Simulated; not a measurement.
One elementary step

Start structure (CH$_{4}$F$_{2}$OSi, closed shell), relaxed at PBE0-D4/def2-TZVP:

Si1  (-0.463, 0.021, 0.404)
C2  (1.211, -0.057, -0.335)
O3  (-1.580, 0.078, -0.769)
H4  (-2.509, 0.122, -0.538)
F5  (-0.611, 1.285, 1.357)
F6  (-0.731, -1.228, 1.350)
H7  (1.973, -0.098, 0.446)
H8  (1.397, 0.822, -0.954)
H9  (1.311, -0.945, -0.961)
(Å)

The step: CH₄F₂OSi ([CH3][Si]([OH])([F])[F]) → SiOF₂ ([O][Si]([F])[F]) + CH₄; bonds formed: C2–H4; bonds broken: Si1–C2, O3–H4. Computed with an electronic-structure code (basis: def2-TZVPP and def2-QZVPP); correlated methods freeze the cores. Extrapolation: Hartree–Fock as exp(−7.88 √X), correlation as X^−2.97. Energies below are by CCSD(T) at an estimated basis limit (MP2 extrapolated from triple and quadruple zeta, plus CCSD(T) − MP2 in triple zeta).

Q: What are the electronic barrier and the energy of the step, from the start structure to the end structure? (An estimate is asked for; the value comes from the calculation.)

A: By the calculation: Barrier 303.5 kJ/mol; step energy 231.3 kJ/mol (uphill); reverse barrier, their difference, 72.3 kJ/mol. Barrier and step energy count from the start structure, the reverse barrier from the end structure.

The saddle point: One imaginary mode of 1047i cm⁻¹.
```csv
pair,start (Å),saddle (Å),end (Å)
C2–H4,3.73,1.30,1.10
Si1–C2,1.83,2.08,2.75
O3–H4,0.96,1.50,2.46
```

Zero-point energy (harmonic, PBE0-D4): ZPE is 150.9 kJ/mol at the start and 139.6 kJ/mol at the saddle, so the barrier goes from 303.5 to 292.3 kJ/mol.

First-order rate constant out of the start structure at 298 K by transition-state theory, with harmonic vibrational free energies alone and no tunnelling: ΔA‡ = 292.5 kJ/mol, so k = (kB T/h) exp(−ΔA‡/kB T) ≈ 10^-38 s⁻¹ (an order of magnitude at best: rotation, the number of equivalent paths and anharmonicity are left out).

No T1 diagnostic of these runs exceeds 0.015.

Labels in which every atom is bracketed show which atoms are joined, not bond orders.

For scale, one of the runs: CCSD(T)/def2-TZVPP, 222 basis functions, launched by `dft run in.yaml --threads 4 --pin off --events-out ev --progress --plain --max-ram 9574MiB`. Time: 2.1 min of wall clock on 4 CPU threads of an Intel Xeon; the host was shared. Peak host memory: 3.7 GiB.
